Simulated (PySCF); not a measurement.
C6H15Ge (SMILES C[CH2][Ge]([CH2]C)[CH2]C), doublet, geometry from GFN2-xTB. Base run: B3LYP/STO-3G (PySCF).

Geometry (Å):
```xyz
22

C     -1.5715    -2.2215     0.5097
C     -0.9125    -1.8100    -0.7957
Ge     0.1228    -0.0424    -0.6215
C     -1.2711     1.2977     0.0770
C     -0.7182     2.6806     0.3677
C      1.3959    -0.3592     0.9658
C      2.6312     0.5242     0.9808
H     -2.0697    -3.1855     0.3976
H     -0.8344    -2.3132     1.3051
H     -2.3178    -1.4911     0.8143
H     -0.2137    -2.5818    -1.1201
H     -1.6636    -1.7026    -1.5784
H     -2.0856     1.3618    -0.6448
H     -1.6689     0.8556     0.9920
H      0.0790     2.6277     1.1065
H     -1.4969     3.3371     0.7579
H     -0.3161     3.1326    -0.5372
H      0.8026    -0.1895     1.8658
H      1.6926    -1.4083     0.9484
H      2.3562     1.5769     0.9893
H      3.2414     0.3419     0.0983
H      3.2411     0.3256     1.8628
```
Charge 0, spin multiplicity 2.
Orbitals are unrestricted.
All else is at PySCF's defaults.
Base energy -2287.86460 Eh.

Variants of this job, named by their change:

| change | ΔE vs base (µEh) | grid points | electrons on the grid | outcome |
|---|---|---|---|---|
| base | 0.0 | 252472 | 83.00010 | converged |
| grids.atom_grid = (150, 974) | 9.4 | 1787160 | 83.00000 | converged |
| small_rho_cutoff = 0 | 0.0 | 252472 | 83.00010 | converged |
| grids.atom_grid = (75, 302) | -15.7 | 320320 | 83.00006 | converged |
| grids.atom_grid = (99, 590) | 9.3 | 714832 | 83.00000 | converged |
| grids.prune = dft.gen_grid.treutler_prune | 0.8 | 218616 | 83.00010 | converged |
| grids.prune = dft.gen_grid.sg1_prune | - | - | - | input refused |
| grids.level = 5 | 11.7 | 655704 | 83.00001 | converged |
| grids.atom_grid = (50, 194) | -57.8 | 145280 | 82.99971 | converged |
| grids.level = 2 | -19.7 | 160872 | 83.00008 | converged |
| grids.level = 1 | 99.5 | 75576 | 82.99962 | converged |

Open shells are given as the SCF converged; they aren't shown to be the lowest states, and a large step between rows can be another state.

- grids.prune = dft.gen_grid.sg1_prune: ended with `IndexError: index 32 is out of bounds for axis 0 with size 19`
